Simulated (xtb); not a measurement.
HgI2 (SMILES [I][Hg][I]), singlet, from a rough starting geometry (GFN-xTB shapes and energies of metal compounds can be far from the true ones).

Here is a job for xtb.
```
$ xtb mol.xyz --gfn 2 --opt vtight --json

# file mol.xyz
3

Hg    -0.00127973    -0.00763718     0.03357520
I     -0.29612174     2.00194755    -1.59110508
I      0.24744104    -1.98611135     1.59181316
```

Problem. Estimate the dipole moment that GFN2-xTB (xtb) returns for this input.

Solution. 0.00 D

Problem. Estimate the HOMO-LUMO gap that GFN2-xTB returns for this input.

Solution. 4.66 eV
